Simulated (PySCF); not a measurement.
PySCF input (M06-2X/def2-TZVPD):

```python
from pyscf import gto, scf, dft

mol = gto.M(
    atom='''
    Al   -0.00000000   -0.00000000   -1.10003188
    O    -0.00000000   -0.00000000   -2.80814738
    Br    0.00000000    0.00000000    1.05044553
    ''',
    basis='def2-tzvpd',
    charge=1,
    spin=1,
    symmetry='C2v',
    verbose=4,
)

mf = dft.UKS(mol, xc='m062x').density_fit(auxbasis='def2-universal-jkfit')
mf.grids.level = 4
mf.conv_tol = 1e-9
mf.max_cycle = 100
mf.max_memory = 1500
mf.kernel()
if not mf.converged:
    mf = mf.newton()
    mf.kernel(mf.make_rdm1())
mf.analyze()
```

Output:

```
PySCF version 2.14.0

[INPUT] verbose = 4
[INPUT] num. atoms = 3
[INPUT] num. electrons = 55
[INPUT] charge = 1
[INPUT] spin (= nelec alpha-beta = 2S) = 1
[INPUT] symmetry C2v subgroup None
[INPUT] Mole.unit = angstrom
[INPUT] Symbol           X                Y                Z      unit          X                Y                Z       unit  Magmom
[INPUT]  1 Al     0.000000000000   0.000000000000  -1.100031880000 AA    0.000000000000   0.000000000000  -2.078758981490 Bohr   0.0
[INPUT]  2 O      0.000000000000   0.000000000000  -2.808147380000 AA    0.000000000000   0.000000000000  -5.306629465615 Bohr   0.0
[INPUT]  3 Br     0.000000000000   0.000000000000   1.050445530000 AA    0.000000000000   0.000000000000   1.985054360474 Bohr   0.0

nuclear repulsion = 182.583097932088
point group symmetry = Coov, use subgroup C2v
symmetry origin: [0.00000000e+00 0.00000000e+00 2.36215771e-09]
symmetry axis x: [1. 0. 0.]
symmetry axis y: [0. 1. 0.]
symmetry axis z: [0. 0. 1.]
num. orbitals of irrep A1 = 62
num. orbitals of irrep A2 = 14
num. orbitals of irrep B1 = 32
num. orbitals of irrep B2 = 32
number of shells = 48
number of NR pGTOs = 236
number of NR cGTOs = 140
basis = def2-tzvpd
ecp = {}

******** <class 'pyscf.df.df_jk.DFSymAdaptedUKS'> ********
method = DFSymAdaptedUKS
initial guess = minao
damping factor = 0
level_shift factor = 0
DIIS = <class 'pyscf.scf.diis.CDIIS'>
diis_start_cycle = 1
diis_space = 8
diis_damp = 0
SCF conv_tol = 1e-09
SCF conv_tol_grad = None
SCF max_cycles = 100
direct_scf = False
number electrons alpha = 28  beta = 27
XC library pyscf.dft.libxc version 7.1.2
    S. Lehtola, C. Steigemann, M. J. T. Oliveira, and M. A. L. Marques,  SoftwareX 7, 1–5 (2018)
XC functionals = m062x
    Y. Zhao and D. G. Truhlar,  Theor. Chem. Acc. 120, 215 (2008)
    Y. Zhao and D. G. Truhlar,  Theor. Chem. Acc. 120, 215 (2008)
radial grids:
    Treutler-Ahlrichs [JCP 102, 346 (1995); DOI:10.1063/1.469408] (M4) radial grids

becke partition: Becke, JCP 88, 2547 (1988); DOI:10.1063/1.454033
pruning grids: <function nwchem_prune>
grids dens level: 4
symmetrized grids: C2v
atomic radii adjust function: <function treutler_atomic_radii_adjust>
small_rho_cutoff = 0
Freeze 0 electrons in irreps []
    55 free electrons in irreps A1 A2 B1 B2
[...]
beta  HOMO (B1) = -0.609277840767383  LUMO (B2) = -0.376481111162082
  HOMO = -0.609277840767  LUMO = -0.376481111162  gap/eV = 6.33472
Extra cycle  E= -2891.53108858399  delta_E= -2.27e-12  |g|= 1.54e-06  |ddm|= 5.23e-06
converged SCF energy = -2891.53108858399  <S^2> = 0.7543143  2S+1 = 2.0043097
**** SCF Summaries ****
Total Energy =                       -2891.531088583992641
Nuclear Repulsion Energy =             182.583097932088151
One-electron Energy =                -4373.347639648110999
Two-electron Energy =                 1299.233453132030263
Two-electron Coulomb Energy =         1417.592671582799085
DFT Exchange-Correlation Energy =     -118.359218450768779
HOMO-LUMO gap [eV] =                     6.334721673483410
Wave-function symmetry = B2
alpha occupancy for each irrep:     A1   A2   B1   B2
                                    15    1    6    6
beta  occupancy for each irrep:     A1   A2   B1   B2
                                    15    1    6    5
**** MO energy ****
alpha MO #1 (A1 #1), energy= -485.626080813289 occ= 1
alpha MO #2 (A1 #2), energy= -63.6103655226244 occ= 1
alpha MO #3 (A1 #3), energy= -57.4292182287355 occ= 1
alpha MO #4 (B2 #1), energy= -57.4277869253555 occ= 1
alpha MO #5 (B1 #1), energy= -57.4276894294965 occ= 1
alpha MO #6 (A1 #4), energy= -57.194614774544 occ= 1
alpha MO #7 (A1 #5), energy= -19.9377829267472 occ= 1
alpha MO #8 (A1 #6), energy= -9.27599525307745 occ= 1
alpha MO #9 (A1 #7), energy= -7.09796417394669 occ= 1
alpha MO #10 (B2 #2), energy= -7.09213372243027 occ= 1
alpha MO #11 (B1 #2), energy= -7.09183504887637 occ= 1
alpha MO #12 (A1 #8), energy= -4.72170959396751 occ= 1
alpha MO #13 (B2 #3), energy= -3.22726148233295 occ= 1
alpha MO #14 (B1 #3), energy= -3.2260265097665 occ= 1
alpha MO #15 (A1 #9), energy= -3.22142035997634 occ= 1
alpha MO #16 (A1 #10), energy= -3.13175113546973 occ= 1
alpha MO #17 (B2 #4), energy= -3.12961489888629 occ= 1
alpha MO #18 (B1 #4), energy= -3.12938114173834 occ= 1
alpha MO #19 (A1 #11), energy= -3.1239362522844 occ= 1
alpha MO #20 (A2 #1), energy= -3.12393439716595 occ= 1
alpha MO #21 (A1 #12), energy= -1.35018217145301 occ= 1
alpha MO #22 (A1 #13), energy= -1.10533164963918 occ= 1
alpha MO #23 (A1 #14), energy= -0.748925541498409 occ= 1
alpha MO #24 (B2 #5), energy= -0.746697697326445 occ= 1
alpha MO #25 (B1 #5), energy= -0.687630199255082 occ= 1
alpha MO #26 (A1 #15), energy= -0.681934157121269 occ= 1
alpha MO #27 (B2 #6), energy= -0.610920222103982 occ= 1
alpha MO #28 (B1 #6), energy= -0.609965431462376 occ= 1
alpha MO #29 (A1 #16), energy= -0.311199525972384 occ= 0
alpha MO #30 (B2 #7), energy= -0.245929234718274 occ= 0
alpha MO #31 (B1 #7), energy= -0.238522144674116 occ= 0
alpha MO #32 (A1 #17), energy= -0.125613208481766 occ= 0
alpha MO #33 (A1 #18), energy= -0.105467840262567 occ= 0
alpha MO #34 (A2 #2), energy= -0.104966769392094 occ= 0
alpha MO #35 (A1 #19), energy= -0.10473959994274 occ= 0
alpha MO #36 (B2 #8), energy= -0.0945545473766085 occ= 0
alpha MO #37 (B1 #8), energy= -0.0935098596343096 occ= 0
alpha MO #38 (A1 #20), energy= -0.0720773773259827 occ= 0
alpha MO #39 (B2 #9), energy= -0.0500004475290599 occ= 0
alpha MO #40 (B1 #9), energy= -0.0465884060005557 occ= 0
alpha MO #41 (A1 #21), energy= -0.0172195094622094 occ= 0
alpha MO #42 (A1 #22), energy= 0.00597201257989092 occ= 0
alpha MO #43 (A2 #3), energy= 0.00621220681112344 occ= 0
alpha MO #44 (A1 #23), energy= 0.0080889846616497 occ= 0
alpha MO #45 (B2 #10), energy= 0.0136945508765631 occ= 0
alpha MO #46 (B1 #10), energy= 0.0186074150901376 occ= 0
alpha MO #47 (A1 #24), energy= 0.0453896857842053 occ= 0
alpha MO #48 (A2 #4), energy= 0.0463918258763822 occ= 0
alpha MO #49 (B2 #11), energy= 0.0464701157260823 occ= 0
alpha MO #50 (A1 #25), energy= 0.0465250114231591 occ= 0
alpha MO #51 (B1 #11), energy= 0.0473644376257276 occ= 0
alpha MO #52 (A1 #26), energy= 0.0597128867852257 occ= 0
alpha MO #53 (B2 #12), energy= 0.0715984040119455 occ= 0
alpha MO #54 (B1 #12), energy= 0.0738093274764662 occ= 0
alpha MO #55 (A1 #27), energy= 0.124468972070837 occ= 0
alpha MO #56 (B2 #13), energy= 0.147417167436879 occ= 0
alpha MO #57 (B1 #13), energy= 0.153052816153549 occ= 0
alpha MO #58 (A1 #28), energy= 0.16853021876244 occ= 0
alpha MO #59 (A1 #29), energy= 0.208219748352894 occ= 0
alpha MO #60 (A2 #5), energy= 0.266006135979212 occ= 0
alpha MO #61 (A1 #30), energy= 0.266844613865772 occ= 0
alpha MO #62 (A1 #31), energy= 0.296217290543483 occ= 0
alpha MO #63 (A2 #6), energy= 0.296258333686918 occ= 0
alpha MO #64 (B2 #14), energy= 0.30500283450665 occ= 0
alpha MO #65 (B1 #14), energy= 0.306077811564629 occ= 0
alpha MO #66 (A1 #32), energy= 0.334852605202908 occ= 0
alpha MO #67 (B2 #15), energy= 0.345161862745215 occ= 0
alpha MO #68 (B1 #15), energy= 0.347630335258943 occ= 0
alpha MO #69 (A1 #33), energy= 0.359462555250534 occ= 0
alpha MO #70 (B2 #16), energy= 0.396931915374545 occ= 0
alpha MO #71 (B1 #16), energy= 0.400128025751986 occ= 0
alpha MO #72 (A1 #34), energy= 0.401651239741371 occ= 0
alpha MO #73 (B1 #17), energy= 0.493561954460336 occ= 0
alpha MO #74 (B2 #17), energy= 0.493614767752094 occ= 0
alpha MO #75 (A1 #35), energy= 0.518935068218191 occ= 0
alpha MO #76 (A2 #7), energy= 0.557416400580377 occ= 0
alpha MO #77 (A1 #36), energy= 0.557617052195328 occ= 0
alpha MO #78 (B2 #18), energy= 0.621831906544411 occ= 0
alpha MO #79 (B1 #18), energy= 0.624088618751479 occ= 0
alpha MO #80 (A2 #8), energy= 0.636518359337919 occ= 0
alpha MO #81 (A1 #37), energy= 0.636568836117924 occ= 0
alpha MO #82 (B2 #19), energy= 0.681742622249322 occ= 0
alpha MO #83 (B1 #19), energy= 0.690658665013158 occ= 0
alpha MO #84 (A1 #38), energy= 0.704642729787066 occ= 0
alpha MO #85 (A1 #39), energy= 0.724645755115237 occ= 0
alpha MO #86 (B2 #20), energy= 0.776279518835796 occ= 0
alpha MO #87 (B1 #20), energy= 0.781453564569544 occ= 0
alpha MO #88 (A1 #40), energy= 0.840209499729752 occ= 0
alpha MO #89 (A1 #41), energy= 0.949767910447356 occ= 0
alpha MO #90 (A1 #42), energy= 1.1016540615389 occ= 0
alpha MO #91 (A1 #43), energy= 1.32122461427664 occ= 0
alpha MO #92 (A2 #9), energy= 1.32122784022804 occ= 0
alpha MO #93 (B2 #21), energy= 1.33502932250887 occ= 0
alpha MO #94 (B1 #21), energy= 1.33502951492171 occ= 0
alpha MO #95 (B2 #22), energy= 1.34040265168391 occ= 0
alpha MO #96 (B1 #22), energy= 1.3422930305936 occ= 0
alpha MO #97 (A1 #44), energy= 1.40966984520561 occ= 0
alpha MO #98 (A2 #10), energy= 1.41018613839775 occ= 0
alpha MO #99 (A1 #45), energy= 1.41240535655168 occ= 0
alpha MO #100 (A1 #46), energy= 1.52553672667035 occ= 0
alpha MO #101 (A2 #11), energy= 1.52645235714997 occ= 0
alpha MO #102 (B2 #23), energy= 1.53980223553837 occ= 0
[...]
```
